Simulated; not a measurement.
System: H4BOCl, charge 0, singlet. H4BOCl (SMILES BCl.O).
B3LYP-D3(BJ)/def2-TZVP minimum from the program:
```
B
H 1 1.1916
H 1 1.1916 2 119.43
O 1 1.6824 2 102.44 3 112.19
H 4 0.9700 1 108.02 2 175.22
H 4 0.9700 5 106.45 1 115.81
Cl 1 1.8525 2 113.12 3 -136.99
```
Charge 0, spin multiplicity 1.

Wanted: atomisation energy (electronic, to ground-state atoms), in kcal/mol. UHF or UKS for unpaired electrons; spin-orbit terms are left out. CBS(X,Y): correlation extrapolated as X^-3, Hartree-Fock from the larger set. A bracket is a step between two methods taken in the basis named. The functionals are non-relativistic, so their misses hold any scalar relativity. '+ core + X2C': CCSD(T) terms for core correlation (cc-pwCVTZ, 1s frozen past Ne) and scalar relativity (cc-pVTZ-DK). For partners of very few electrons the exact lower level stands in for a higher one.

CCSD(T)/CBS(cc-pV(T+d)Z,cc-pV(Q+d)Z) + [CCSDT(Q) - CCSD(T)]/cc-pV(D+d)Z + core + X2C gives 545.9 kcal/mol.

Task: How far off this value is PBE/def2-TZVPD, in which direction, and which of these levels come nearer: r2SCAN/def2-TZVPD, B3LYP/def2-TZVPD, PBE0/def2-TZVPD, wB97M-V/def2-TZVPD, CCSD(T)/CBS(cc-pV(T+d)Z,cc-pV(Q+d)Z) + core + X2C?

Result: PBE gives 547.3 kcal/mol, 1.4 kcal/mol above it. Differences of the others: r2SCAN/def2-TZVPD -1.2; B3LYP/def2-TZVPD -8.6; PBE0/def2-TZVPD -7.2; wB97M-V/def2-TZVPD -0.4; CCSD(T)/CBS(cc-pV(T+d)Z,cc-pV(Q+d)Z) + core + X2C -0.5 kcal/mol. Nearer than PBE: r2SCAN/def2-TZVPD, wB97M-V/def2-TZVPD, CCSD(T)/CBS(cc-pV(T+d)Z,cc-pV(Q+d)Z) + core + X2C.
